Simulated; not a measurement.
The samarium ion Sm2+, 60 electrons, occupied as [Kr] 4d10 4f6 5s1 5p6 6s1 (not the ground configuration).

Calculated with a radial shooting solver on a logarithmic mesh with Libxc functionals: Dirac Kohn-Sham, BLYP, spin-unpolarised, spherical densities, point nucleus; open shells are shared between the two j in proportion to 2j + 1.

Energy parts (eV):
part                      energy
total                 -283897.88
kinetic                307873.94
electron-nucleus      -694511.85
Hartree                109177.44
exchange-correlation    -6437.40

Orbitals (lengths in bohr, moments of r in powers of bohr; <r^-3> diverges for s and p1/2):
orbital     occ.  eigenvalue (eV)  <r^-3>      <r^2>  small-component weight
1s1/2          2        -46659.66       -  0.0007046                5.31e-02
2s1/2          2        -7637.260       -    0.01105                1.17e-02
2p1/2          2        -7240.129       -   0.008046                1.17e-02
2p3/2          4        -6636.992    8891   0.009289                1.09e-02
3s1/2          2        -1687.822       -    0.07417                3.66e-03
3p1/2          2        -1516.977       -    0.06934                3.60e-03
3p3/2          4        -1394.859    1856    0.07655                3.38e-03
3d3/2          4        -1098.610   309.7    0.06156                3.26e-03
3d5/2          6        -1072.082   277.4    0.06359                3.19e-03
4s1/2          2        -350.5833       -     0.3790                1.15e-03
4p1/2          2        -285.1201       -     0.4009                1.08e-03
4p3/2          4        -258.3127   408.2     0.4409                9.99e-04
4d3/2          4        -150.6245   57.22     0.5136                8.39e-04
4d5/2          6        -145.8389   50.61     0.5295                8.18e-04
5s1/2          1         -61.7552       -      2.171                2.49e-04
5p1/2          2         -43.7781       -      2.725                2.00e-04
5p3/2          4         -39.9828   57.28      3.033                1.81e-04
4f5/2    2.57143         -21.6809   6.518      1.175                4.53e-04
4f7/2    3.42857         -21.1175   6.294      1.210                4.45e-04
6s1/2          1         -15.8166       -      13.01                4.73e-05

The highest occupied level is 6s1/2 at -15.817 eV. Summed over all electrons, <r^2> = 49.79 bohr^2, which gives a Langevin (diamagnetic) susceptibility term of -39.4 x 10^-6 cm^3/mol.

Time and hardware: the calculation behind this needed 0.22 s (wall time) on one thread (processor not recorded).
